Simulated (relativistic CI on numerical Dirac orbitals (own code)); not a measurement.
Computed by Dirac-Coulomb-Breit CI, orbitals from a KLI potential per configuration, model QED (radiative potential, 1s self-energy scaled to tabulated hydrogen-like ionisation energies), valence Slater integrals scaled by 0.85, P86 correlation energy added to each configuration (own radial code, finite nucleus).

CI space (outside the closed core [Rn]): 5f²6d, 5f6d², 5f³, 6d³, 5f7s², 5f²7p, 6d²7s, 5f6d7p, 6d7s², 5f²6f, 5f7s7p, 5f²7d, 5f6d5g, 5f²8s, 5f6d7d, 6d²7p, 5f²8p, 5f6d8s, 5f6d8p, 6d7s7p, 5f6f7p, 6d6f7p, 5f²9s, 6d5g², 5f7s8s, 5f7p², 5f²8d, 5f6d6f, 6d²6f, 5f6d9s, 5f²5g, 5f²7f, 5f²9p, 5f6d8d, 5f8s², 5f5g7p. Levels of other configurations are missing.

For a near-neutral ion this model can misplace configurations by up to about 10,000 cm⁻¹ (more where the count of f electrons changes) and terms by 10 to 25 % of their spread. Rates follow the energies as ν³ (E1, M1) or ν⁵ (E2), so they and the lifetimes can be off by large factors. The fine structure of a lone outer electron comes out too small, for d and f at times inverted, and misplaced configurations move strength between like terms.

Outline of the computed level scheme of Pa III. Lowest level of each configuration: 5f²6d ⁴K11/2 at 0.0000 eV; 5f6d² ⁴I°9/2 at 0.6585 eV; 5f³ ⁴S°3/2 at 1.6610 eV.

Rates of lines that live on the mixing of spin multiplicities can be off by large factors.

LS names give the leading component of a level, which can be under half, so a name can repeat, a term be missing and a line seem to break the LS rules.

The calculation behind this needed 7.3 s of wall time on one thread (processor not recorded).
